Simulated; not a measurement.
## Reading a saddle point

A first-order saddle point of CH8NOSi, doublet, PBE0-D4/def2-TZVP, with one imaginary mode of 1631i cm⁻¹:

H1  (-1.216, 0.220, 0.265)
N2  (-0.648, -0.074, 1.335)
Si3  (1.091, -0.213, 1.317)
O4  (-1.538, 0.015, -0.829)
C5  (-0.534, 0.360, -1.724)
H6  (-1.117, -0.918, 1.657)
H7  (1.667, 1.101, 0.945)
H8  (1.530, -0.599, 2.686)
H9  (1.587, -1.242, 0.358)
H10  (-0.066, 1.325, -1.493)
H11  (0.245, -0.412, -1.803)
H12  (-1.001, 0.437, -2.714)
(Å)

Computed with an electronic-structure code (basis: def2-TZVPP and def2-QZVPP); correlated methods freeze the cores; orbitals are unrestricted. Extrapolation: Hartree–Fock as exp(−7.88 √X), correlation as X^−2.97.

Problem. Which contacts change along the imaginary mode, and what lies on either side? (A judgement: the text doesn't fix the answer.)

Solution. The calculation gives: The step is SiNH₅ ([NH2][SiH3]) + CH₃O ([CH3][O]) → SiNH₄ ([NH][SiH3]) + CH₄O ([CH3][OH]), with the molecules in contact on both sides. Shortening one way: H1–O4; lengthening the same way: H1–N2.
```
 pair  one side (Å)  saddle (Å)  other side (Å)
H1–O4          2.16        1.16            0.97
H1–N2          1.01        1.25            1.96
```

Problem. Which side is lower, and how far does the saddle lie above each? (Judge from chemistry; the value comes from the calculation.)

Solution. Computed: The side with H1–N2 short is lower by 10.9 kJ/mol; the saddle lies 62.2 kJ/mol above it and 51.3 kJ/mol above the other (CCSD(T) at an estimated basis limit (MP2 extrapolated from triple and quadruple zeta, plus CCSD(T) − MP2 in triple zeta); electronic energies).

T1 diagnostic: at most 0.028. ⟨S²⟩ of the unrestricted Hartree–Fock references: 0.76 to 0.79 (a pure state has 0.75).

Radical steps of this kind take place in plasma deposition and etching.

Labels in which every atom is bracketed show which atoms are joined, not bond orders.

For scale, one of the runs: CCSD(T)/def2-TZVPP, 247 basis functions, launched by `dft run in.yaml --threads 8 --pin off --events-out ev --progress --plain --max-ram 19148MiB`. The run took 92 s on 8 CPU threads of an AMD EPYC 9R45 (shared host), with 14 GiB of host memory at its peak.
